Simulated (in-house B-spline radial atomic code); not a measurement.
Configurations of the seaborgium ion Sg³⁺, with energies counted from [Rn] 5f14 6d3. Computed with a B-spline radial code for spherical atoms: Dirac-Hartree-Fock, average of configuration, Fermi nucleus of rms radius 5.96664 fm. Energies include first-order Breit, QED and recoil terms.

Occupations are held fixed; configurations that lie above the ionisation limit could autoionise.

```json
{"configuration": "[Rn] 5f14 6d2 8s1", "E - E(ref) (eV)": "16.728", "highest orbital": "8s1/2", "its <r> (bohr)": "5.061"}
{"configuration": "[Rn] 5f14 6d2 10f1", "E - E(ref) (eV)": "29.785", "highest orbital": "10f7/2", "its <r> (bohr)": "22.29"}
{"configuration": "[Rn] 5f14 6d2 8g1", "E - E(ref) (eV)": "29.802", "highest orbital": "8g7/2", "its <r> (bohr)": "21.34"}
{"configuration": "[Rn] 5f13 6d3 6g1", "E - E(ref) (eV)": "58.238", "highest orbital": "6g7/2", "its <r> (bohr)": "10.88"}
{"configuration": "[Xe] 4f14 5d10 5f14 6s2 6p5 6d3 9s1", "E - E(ref) (eV)": "68.266", "highest orbital": "9s1/2", "its <r> (bohr)": "8.16"}
{"configuration": "[Xe] 4f14 5d10 5f14 6s2 6p5 6d3 10f1", "E - E(ref) (eV)": "74.921", "highest orbital": "10f7/2", "its <r> (bohr)": "22.16"}
{"configuration": "[Xe] 4f13 5d10 5f14 6s2 6p6 6d3 10s1", "E - E(ref) (eV)": "802.32", "highest orbital": "10s1/2", "its <r> (bohr)": "11.99"}
```

Q: Order these further configurations by energy, lowest first.
A. [Rn] 5f13 6d3 7p1
B. [Rn] 5f14 6d2 10g1
C. [Xe] 4f14 5d10 5f14 5g1 6s2 6p5 6d3
D. [Rn] 5f14 6d2 9p1
E. [Xe] 4f13 5d10 5f14 6s2 6p6 6d3 8s1

A: D (24.794 eV), B (31.033 eV), A (39.655 eV), C (69.632 eV), E (792.42 eV).

Q: How far above the reference does [Rn] 5f14 6d2 9g1 lie?

A: 30.52 eV; its least bound orbital is 9g7/2 with <r> = 27.69 bohr.

Q: How far above the reference does [Xe] 4f14 5d10 5f14 6s2 6p5 6d3 10s1 lie?

A: 71.558 eV; its least bound orbital is 10s1/2 with <r> = 12.04 bohr.

Timing: 15 timed runs behind this took 2.2 to 11 s of wall time each (median 3.5 s), on one thread (processor not recorded).
